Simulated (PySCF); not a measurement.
CH4BClF2O, neutral, multiplicity 1.

```xyz
10

B      0.3401     0.0781     0.4825
F     -0.0881     1.2977     0.8946
F      1.6112    -0.2321     0.8260
Cl    -0.8950    -1.2542     0.6317
C     -0.5496     0.8931    -1.9229
O      0.5233     0.2743    -1.1854
H     -0.7023     1.9280    -1.5871
H     -1.4399     0.2927    -1.7042
H     -0.3156     0.8475    -2.9946
H      1.3747     0.7188    -1.3311
```

Geometry optimised at B3LYP-D3(BJ)/def2-SVP.

Level of theory: B3LYP/pcSseg-1 (PySCF). Non-relativistic, no solvent.

Computed absolute GIAO shielding of each atom: isotropic value and principal components (ppm):
```json
[
 {"atom": "B1", "σ(iso)": "91.0", "σ11": "78.0", "σ22": "95.0", "σ33": "100.1", "span": "22.1"},
 {"atom": "F2", "σ(iso)": "306.3", "σ11": "247.1", "σ22": "310.7", "σ33": "361.0", "span": "113.9"},
 {"atom": "F3", "σ(iso)": "302.3", "σ11": "241.8", "σ22": "316.2", "σ33": "349.0", "span": "107.1"},
 {"atom": "Cl4", "σ(iso)": "919.3", "σ11": "807.1", "σ22": "869.6", "σ33": "1081.3", "span": "274.2"},
 {"atom": "C5", "σ(iso)": "124.2", "σ11": "92.9", "σ22": "101.5", "σ33": "178.3", "span": "85.4"},
 {"atom": "O6", "σ(iso)": "259.9", "σ11": "204.2", "σ22": "239.4", "σ33": "336.1", "span": "131.8"},
 {"atom": "H7", "σ(iso)": "27.6", "σ11": "23.5", "σ22": "25.8", "σ33": "33.6", "span": "10.1"},
 {"atom": "H8", "σ(iso)": "27.1", "σ11": "22.5", "σ22": "27.2", "σ33": "31.7", "span": "9.2"},
 {"atom": "H9", "σ(iso)": "27.8", "σ11": "23.8", "σ22": "25.4", "σ33": "34.2", "span": "10.4"},
 {"atom": "H10", "σ(iso)": "29.0", "σ11": "19.7", "σ22": "26.8", "σ33": "40.6", "span": "20.9"}
]
```
